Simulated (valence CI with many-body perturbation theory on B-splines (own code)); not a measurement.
# Energy levels of Sg73+

Computed by configuration interaction combined with many-body perturbation theory (CI+MBPT): five valence electrons over a frozen Dirac-Fock core [Ar] 3d10, radial functions for each j: 11 s, 11 p, 10 d, 8 f, 5 g, 2 h, with the one-electron correlation potential Σ1, the two-electron term Σ2, the three-electron term Σ3, Breit, model QED; selected CI, second order for the rest, scaled by the run's own slope (own B-spline code, finite nucleus).

The last digits are not significant, and no measured levels were compared; by estimate large intervals hold to a few tenths of a per cent, small ones and those within an open d or f shell to about a per cent. Among the levels kept, up to 2200 cm⁻¹ of a level comes from second order outside the variational space, and about a tenth of that is noise between levels of different J, which matters for small intervals.

Levels 136 to 180 of 190, with energies above the lowest level, (4s^2 4p1/2^2 4p3/2) J=3/2. "Leading %" is the weight of the configuration and term that name the level; weights of strongly mixed levels are sums over their largest components and can fall short, so below about 35 % the name and the second component can differ from the true leading terms, or belong to a minority configuration. In the jj column 3d3/2^4 stands for four electrons in 3d with j = 3/2. Lifetimes count E1, E2, E3, M1 and M2 decay at the calculated energies, and are blank where another channel may lead or the interval is too uncertain; long ones can be off by a factor of two.

| No. | Configuration | Term | J | E (Ry) | Leading % | Lifetime | Second component | Leading jj |
| --- | --- | --- | --- | --- | --- | --- | --- | --- |
| 136 | 4s2.4p2.4d | 2D | 5/2 | 131.41 | 72 | 22.2 ps | 18 % 4s2.4p2.4d 4D | 4s^2 4p3/2^2 4d5/2 (98 %) |
| 137 | 4s2.4p2.5s | 4P | 1/2 | 131.61 | 45 | 16.2 fs | 32 % 4s2.4p2.5s 2S | 4s^2 4p1/2^2 5s (100 %) |
| 138 | 4s2.4p2.4d | 2P | 3/2 | 132.21 | 42 | 339 fs | 23 % 4s2.4p2.4d 2D | 4s^2 4p3/2^2 4d5/2 (92 %) |
| 139 | 4s2.4p.4d.4f | 4H | 9/2 | 132.49 | 32 | 348 fs | 21 % 4s2.4p.4d.4f 2H | 4s^2 4p1/2 4d5/2 4f5/2 (98 %) |
| 140 | 4s2.4p.4d.4f | 4G | 7/2 | 132.55 | 28 | 323 fs | 20 % 4s2.4p.4d.4f 2G | 4s^2 4p1/2 4d5/2 4f5/2 (98 %) |
| 141 | 4s2.4p2.4d | 2D | 5/2 | 132.61 | 13 | 274 fs | 12 % 4s2.4p2.4d 4P | 4s^2 4p3/2^2 4d5/2 (54 %) |
| 142 | 4s2.4p.4d.4f | 4F | 5/2 | 132.72 | 18 | 292 fs | 8 % 4s2.4p.4d.4f 4G | 4s^2 4p1/2 4d5/2 4f5/2 (64 %) |
| 143 | 4s.4p3.4d | 6D° | 1/2 | 132.83 | 48 | 219 fs | 20 % 4s.4p3.4d 4D° | 4s 4p1/2 4p3/2^2 4d3/2 (99 %) |
| 144 | 4s.4p3.4d | 6D° | 3/2 | 132.89 | 34 | 118 fs | 22 % 4s.4p3.4d 4D° | 4s 4p1/2 4p3/2^2 4d3/2 (87 %) |
| 145 | 4s2.4p.4d.4f | 4F | 3/2 | 132.98 | 30 | 309 fs | 29 % 4s2.4p.4d.4f 4D | 4s^2 4p1/2 4d5/2 4f5/2 (96 %) |
| 146 | 4s.4p3.4d | 4F° | 5/2 | 133.04 | 36 | 239 fs | 26 % 4s.4p3.4d 6D° | 4s 4p1/2 4p3/2^2 4d3/2 (97 %) |
| 147 | 4s2.4p.4d.4f | 4D | 1/2 | 133.26 | 74 | 307 fs | 20 % 4s2.4p.4d.4f 2P | 4s^2 4p1/2 4d5/2 4f5/2 (99 %) |
| 148 | 4s2.4p.4d.4f | 2I | 11/2 | 133.29 | 38 | 363 fs | 20 % 4s2.4p.4d.4f 4I | 4s^2 4p1/2 4d5/2 4f5/2 (94 %) |
| 149 | 4s2.4p.4d.4f | 2F | 7/2 | 133.39 | 30 | 323 fs | 17 % 4s2.4p.4d.4f 2G | 4s^2 4p1/2 4d5/2 4f5/2 (96 %) |
| 150 | 4s2.4p.4d.4f | 2D | 5/2 | 133.66 | 26 | 320 fs | 16 % 4s2.4p.4d.4f 2F | 4s^2 4p1/2 4d5/2 4f5/2 (86 %) |
| 151 | 4s.4p3.4d | 4G° | 7/2 | 133.73 | 37 | 166 fs | 20 % 4s.4p3.4d 4F° | 4s 4p1/2 4p3/2^2 4d3/2 (97 %) |
| 152 | 4s2.4p.4d.4f | 2G | 9/2 | 133.96 | 39 | 279 fs | 13 % 4s2.4p.4d.4f 4G | 4s^2 4p1/2 4d5/2 4f5/2 (91 %) |
| 153 | 4s2.4p.4d.4f | 4D | 3/2 | 134.01 | 24 | 350 fs | 20 % 4s2.4p.4d.4f 2D | 4s^2 4p1/2 4d5/2 4f5/2 (94 %) |
| 154 | 4s2.4p.4d.4f | 4P | 1/2 | 134.26 | 39 | 343 fs | 22 % 4s2.4p.4d.4f 2S | 4s^2 4p1/2 4d5/2 4f5/2 (98 %) |
| 155 | 4s.4p3.4d | 2G° | 9/2 | 134.55 | 45 | 207 fs | 38 % 4s.4p3.4d 4G° | 4s 4p1/2 4p3/2^2 4d3/2 (95 %) |
| 156 | 4s.4p3.4d | 4F° | 3/2 | 134.96 | 56 | 77.6 fs | 21 % 4s.4p3.4d 2D° | 4s 4p1/2 4p3/2^2 4d3/2 (95 %) |
| 157 | 4s2.4p.4d.4f | 4G | 11/2 | 135.14 | 58 | 584 fs | 16 % 4s2.4p.4d.4f 4H | 4s^2 4p1/2 4d5/2 4f7/2 (99 %) |
| 158 | 4s2.4p.4d.4f | 4D | 7/2 | 135.35 | 36 | 457 fs | 10 % 4s2.4p.4d.4f 4F | 4s^2 4p1/2 4d5/2 4f7/2 (98 %) |
| 159 | 4s.4p2.4d.4f | 4H° | 7/2 | 135.45 | 28 | 308 fs | 21 % 4s.4p2.4d.4f 6I° | 4s 4p1/2^2 4d3/2 4f5/2 (83 %) |
| 160 | 4s2.4p.4d.4f | 2I | 13/2 | 135.48 | 41 | 701 fs | 30 % 4s2.4p.4d.4f 4I | 4s^2 4p1/2 4d5/2 4f7/2 (100 %) |
| 161 | 4s2.4p.4d.4f | 2G | 9/2 | 135.56 | 35 | 503 fs | 20 % 4s2.4p.4d.4f 4G | 4s^2 4p1/2 4d5/2 4f7/2 (99 %) |
| 162 | 4s.4p3.4d | 4D° | 5/2 | 135.58 | 23 | 44.9 fs | 22 % 4s.4p3.4d 4P° | 4s 4p1/2 4p3/2^2 4d3/2 (89 %) |
| 163 | 4s.4p3.4d | 2F° | 7/2 | 135.73 | 27 | 51.9 fs | 26 % 4s.4p3.4d 4D° | 4s 4p1/2 4p3/2^2 4d3/2 (82 %) |
| 164 | 4s.4p3.4d | 4P° | 3/2 | 135.82 | 22 | 45.0 fs | 16 % 4s.4p3.4d 4S° | 4s 4p1/2 4p3/2^2 4d3/2 (77 %) |
| 165 | 4s.4p3.4d | 4D° | 1/2 | 135.84 | 65 | 51.2 fs | 8 % 4s.4p3.4d 2S° | 4s 4p1/2 4p3/2^2 4d3/2 (93 %) |
| 166 | 4s.4p3.4d | 4P° | 3/2 | 136.18 | 18 | 53.4 fs | 11 % 4s.4p3.4d 4S° | 4s 4p1/2 4p3/2^2 4d3/2 (66 %) |
| 167 | 4s2.4p.4d.4f | 2P | 3/2 | 136.25 | 29 | 414 fs | 14 % 4s2.4p.4d.4f 4P | 4s^2 4p1/2 4d5/2 4f7/2 (97 %) |
| 168 | 4s.4p3.4d | 2F° | 5/2 | 136.25 | 23 | 57.6 fs | 13 % 4s.4p3.4d 4F° | 4s 4p1/2 4p3/2^2 4d3/2 (77 %) |
| 169 | 4s.4p2.4d.4f | 4H° | 9/2 | 136.29 | 21 | 2.52 ps | 11 % 4s.4p2.4d.4f 4I° | 4s 4p1/2^2 4d3/2 4f5/2 (94 %) |
| 170 | 4s.4p3.4d | 4D° | 3/2 | 136.31 | 14 | 74.1 fs | 13 % 4s.4p3.4d 4F° | 4s 4p1/2 4p3/2^2 4d3/2 (50 %) |
| 171 | 4s2.4p.4d.4f | 2F | 5/2 | 136.32 | 37 | 415 fs | 11 % 4s2.4p.4d.4f 2D | 4s^2 4p1/2 4d5/2 4f7/2 (97 %) |
| 172 | 4s.4p3.4d | 2F° | 5/2 | 136.40 | 26 | 57.9 fs | 10 % 4s.4p3.4d 4F° | 4s 4p1/2 4p3/2^2 4d3/2 (77 %) |
| 173 | 4s.4p3.4d | 2G° | 7/2 | 136.48 | 57 | 39.5 fs | 10 % 4s.4p3.4d 4D° | 4s 4p1/2 4p3/2^2 4d3/2 (92 %) |
| 174 | 4s.4p3.4d | 4D° | 5/2 | 136.62 | 9 | 112 fs | 7 % 4s.4p3.4d 4P° | 4s 4p1/2^2 4d3/2 4f5/2 (57 %) |
| 175 | 4s2.4p.4d.4f | 2G | 7/2 | 136.86 | 36 | 401 fs | 16 % 4s2.4p.4d.4f 2F | 4s^2 4p1/2 4d5/2 4f7/2 (99 %) |
| 176 | 4s2.4p.4d.4f | 4F | 9/2 | 136.87 | 37 | 328 fs | 25 % 4s2.4p.4d.4f 2G | 4s^2 4p1/2 4d5/2 4f7/2 (93 %) |
| 177 | 4s2.4p.4d.4f | 2D | 5/2 | 136.87 | 33 | 364 fs | 13 % 4s2.4p.4d.4f 4P | 4s^2 4p1/2 4d5/2 4f7/2 (97 %) |
| 178 | 4s2.4p.4d.4f | 2H | 11/2 | 136.89 | 36 | 398 fs | 18 % 4s2.4p.4d.4f 4H | 4s^2 4p1/2 4d5/2 4f7/2 (96 %) |
| 179 | 4s.4p2.4d.4f | 4G° | 5/2 | 137.17 | 24 | 137 fs | 14 % 4s.4p2.4d.4f 6H° | 4s 4p1/2^2 4d3/2 4f5/2 (84 %) |
| 180 | 4s.4p2.4d.4f | 4G° | 7/2 | 137.53 | 21 | 364 fs | 8 % 4s.4p2.4d.4f 2G° | 4s 4p1/2^2 4d3/2 4f5/2 (93 %) |

Where two levels of one J and parity lie close, their mixing, g and order are uncertain.

Timing: the run behind this took 5.1 min on one thread of Arm Neoverse V1. The host was shared, so the time is rough.
